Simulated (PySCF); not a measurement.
Several molecules and their computed UV-vis stick spectra, shuffled. Method: TDDFT CAM-B3LYP/def2-SVPD, vertical, gas phase, core orbitals frozen in the response, def2 core potentials past Kr in PySCF. Geometries: PBE0-D3(BJ)/def2-SVP; one conformer of each isolated species. Triplets are in the Tamm–Dancoff approximation. Atoms past krypton carry core potentials; spin–orbit coupling is left out.

A. `S=C=[N][Zr]([Cl])([Cl])[Cl]`
B. `O(C)/C=C(/F)C`
C. `[AsH3]`
D. `FC12CCC(CC1)CC2`

Lowest singlet levels (six at most, fewer where fewer were computed) with oscillator strengths:

1. 4.04 eV (f 0.000); 4.19 eV (f 0.003 summed over 2 states); 5.46 eV (f 0.538); 5.64 eV (f 0.000); 5.69 eV (f 0.004 summed over 2 states); 5.79 eV (f 0.007); T1 3.68 eV
2. 6.89 eV (f 0.148); 7.17 eV (f 0.144 summed over 2 states); 9.09 eV (f 0.000); 9.36 eV (f 0.184 summed over 2 states); 9.53 eV (f 0.001 summed over 2 states); 9.74 eV (f 0.031) [of 10 roots; the last level is left out, as the window may have cut its degenerate partner]; T1 5.87 eV
3. 6.14 eV (f 0.013); 6.60 eV (f 0.388); 6.78 eV (f 0.007); 7.17 eV (f 0.019); 7.29 eV (f 0.014); 7.83 eV (f 0.001)
4. 7.91 eV (f 0.002 summed over 2 states); 8.60 eV (f 0.000); 8.70 eV (f 0.006); 8.83 eV (f 0.109 summed over 2 states); 8.86 eV (f 0.016 summed over 2 states); 8.95 eV (f 0.121) [of 10 roots; the last level is left out, as the window may have cut its degenerate partner]; T1 7.72 eV

**Question.** Which spectrum belongs to which structure?

**Answer.** 1 = A, 2 = C, 3 = B, 4 = D.
- A: S1 at 4.04 eV, HOMO-1/HOMO→LUMO (≥40%), HOMO-1/HOMO→LUMO+1 (≥35%); Löwdin shares by element: HOMO (one of a set within 0.03 eV) sulfur 53%, nitrogen 22%, carbon 19%; LUMO (one of a set within 0.03 eV) zirconium 54%, sulfur 11%, carbon 10%, nitrogen 10% (atoms not listed hold the other 15%); HOMO -9.45 and LUMO -2.00 eV.
- B: S1 at 6.14 eV, HOMO→LUMO (84%); Löwdin shares by element: HOMO carbon 52% or more, oxygen 23%, fluorine 11%; LUMO carbon 48% or more, hydrogen 8% or more (atoms not listed hold the other 43%); HOMO -7.72 and LUMO 1.27 eV.
- C: S1 at 6.89 eV, HOMO→LUMO (99%); Löwdin shares by element: HOMO arsenic 71%, hydrogen 29%; LUMO arsenic 66%, hydrogen 34%; HOMO -9.10 and LUMO 1.13 eV; point group C3v, 1 of its 9 listed states under f = 0.0005.
- D: S1 at 7.91 eV, HOMO-1/HOMO→LUMO (≥95%); Löwdin shares by element: HOMO (one of a set within 0.03 eV) carbon 45% or more (atoms not listed hold the other 55%); LUMO carbon 24% or more, hydrogen 7% or more (atoms not listed hold the other 69%); HOMO -9.57 and LUMO 1.13 eV.

A slash joins orbitals within 0.01 eV of each other, whose weights are summed (≥ marks a lower bound).

Timing: 4 timed runs behind this (TDDFT CAM-B3LYP/def2-SVPD; inputs of 4 to 22 atoms) took 2.9 s to 6.7 min of wall time each, on one thread of AMD EPYC 7B13 or Intel Xeon Platinum 8488C (where recorded). Some hosts were shared with other jobs, which can slow a run.
